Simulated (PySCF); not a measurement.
Structure problem from calculated spectra and properties.

Formula: C3H12BP.

| Item | Value |
| --- | --- |
| UV, first state | lowest singlet excitation: 7.60 eV (163 nm, f = 0.045) [TDDFT CAM-B3LYP/def2-SVPD] |
| UV, strongest line | among the 10 lowest singlet transitions: S7/S8 at 8.72 eV (142 nm, f = 0.145 summed over these states) [TDDFT CAM-B3LYP/def2-SVPD] |
| Triplet | lowest triplet excitation (Tamm–Dancoff): 7.48 eV [TDA CAM-B3LYP/def2-SVPD] |
| NMR, other nuclei | isotropic shieldings of nuclei other than C and H, by class: 143 (1 B), 291 (1 P) ppm [GIAO CAM-B3LYP/pcSseg-2] |
| Dipole | 5.31 D [CAM-B3LYP/def2-SVPD] |
| Rotational structure | rotational constants A, B, C: 3.459, 3.193, 3.191 GHz [PBE0-D3(BJ)/def2-SVP] |
| 13C NMR | chemical shifts (computed TMS as zero) by class: 15.2 (3 C) ppm [GIAO CAM-B3LYP/pcSseg-2] |
| XPS | P2p3/2 137.1, B1s 192.9, C1s 291.0 (×3), P1s 2150.8 eV [ΔSCF SCAN, pcX-2 on the ionised atom, pcseg-1 elsewhere, spin-free X2C, 2p3/2 from a spin–orbit splitting computed afterwards within the 2p shell] |
| Polarisability | 81.9 au [CAM-B3LYP/def2-SVPD] |

Electronic properties: PySCF, gas phase, density fitting. Levels stand in brackets. Isolated species at its PBE0-D3(BJ)/def2-SVP geometry, gas phase. NMR values are class means; diastereotopic atoms form classes of their own.

**Question.** What is the compound? Reason from the data.

**Answer.** Numbering: `[BH3-:1][P+:2]([CH3:3])([CH3:4])[CH3:5]`. 3 carbons fall into 1 class: sp3 carbon bound to phosphorus [C3/C4/C5] (15.2 ppm, 3 C). The other shieldings belong to: 143 ppm, four-coordinate boron [B1]; 291 ppm, phosphorus bonded to B and 3 C [P2]. The core levels belong to: P2p3/2 137.1 eV, phosphorus bonded to B and 3 C [P2]; B1s 192.9 eV, four-coordinate boron [B1]; C1s 291.0 eV, sp3 carbon bound to phosphorus [C3/C4/C5]; P1s 2150.8 eV, phosphorus bonded to B and 3 C [P2]. The optimised geometry has point group C3v and is a prolate symmetric top (the spread among constants that symmetry makes equal is optimisation noise). Structure: `[BH3-][P+](C)(C)C`. Computed isomers that give other values at the same levels: `CB(C)(C)<-P` (core binding energies: P2p3/2 137.8, B1s 193.9, C1s 289.2 (×3), P1s 2151.4 eV). The assignments are read from this structure; whether some other isomer fits the data as well wasn't checked.

Run times: 5 timed runs behind this (inputs of 17 atoms) took 34 s to 2.7 min of wall time each (median 39 s), on one thread of Arm Neoverse V1. Of these: PBE0-D3(BJ)/def2-SVP geometry optimisation, 34 s; CAM-B3LYP/pcSseg-2 NMR shielding, 1.9 min; TDDFT CAM-B3LYP/def2-SVPD, 2.7 min. Each time covers all that its run computed. The hosts were shared, so the times are rough.
